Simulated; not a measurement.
Species: the selenium ion Se2+. Configuration: [Ar] 3d10 4s2 4p2.

Calculated with a radial shooting solver on a logarithmic mesh with Libxc functionals: scalar-relativistic Kohn-Sham, RPBE, spin-unpolarised, spherical densities, finite nucleus; Fermi nuclear charge, rms radius 4.14 fm.

Energy parts (eV):
| part | energy |
|---|---|
| total | -66097.449 |
| kinetic | 67449.095 |
| electron-nucleus | -158626.596 |
| Hartree | 27458.508 |
| exchange-correlation | -2378.456 |

Orbitals (lengths in bohr, moments of r in powers of bohr; <r^-3> diverges for s and p1/2; r(max) is where P^2 peaks):
\begin{tabular}{lrrrrrr}
orbital & occ. & eigenvalue (eV) & r(max) & <r^-3> & <1/r> & <r> \\ \hline
1s & 2 & -12529.21 & 0.02879 & - & 34.56 & 0.04408 \\
2s & 2 & -1630.258 & 0.1644 & - & 7.634 & 0.1959 \\
2p & 6 & -1436.391 & 0.1317 & 1227 & 7.474 & 0.1711 \\
3s & 2 & -236.3741 & 0.5022 & - & 2.489 & 0.5737 \\
3p & 6 & -175.7411 & 0.5004 & 174.0 & 2.336 & 0.5892 \\
3d & 10 & -75.7623 & 0.4530 & 20.00 & 2.035 & 0.6282 \\
4s & 2 & -37.5474 & 1.476 & - & 0.7796 & 1.693 \\
4p & 2 & -25.3991 & 1.697 & 15.20 & 0.6545 & 1.991 \\
\end{tabular}

The highest occupied level is 4p at -25.399 eV. Summed over all electrons, <r^2> = 24.04 bohr^2, which gives a Langevin (diamagnetic) susceptibility term of -19 x 10^-6 cm^3/mol. For comparison, the ionisation energy in NIST's Atomic Spectra Database is 31.70 eV (measured). In exact Kohn-Sham theory the highest level is minus the ionisation energy, but local and semilocal functionals leave it too shallow, through self-interaction and a potential that decays too fast; potentials with the right tail come closer. The density falls to 0.001 e/bohr^3 at r = 3.59 bohr.

Beside tabulated values, note that spin-unpolarised runs miss the spin-polarisation part of the exchange energy of open shells.

Run time: the calculation behind this needed 0.1 s on one thread (processor not recorded).
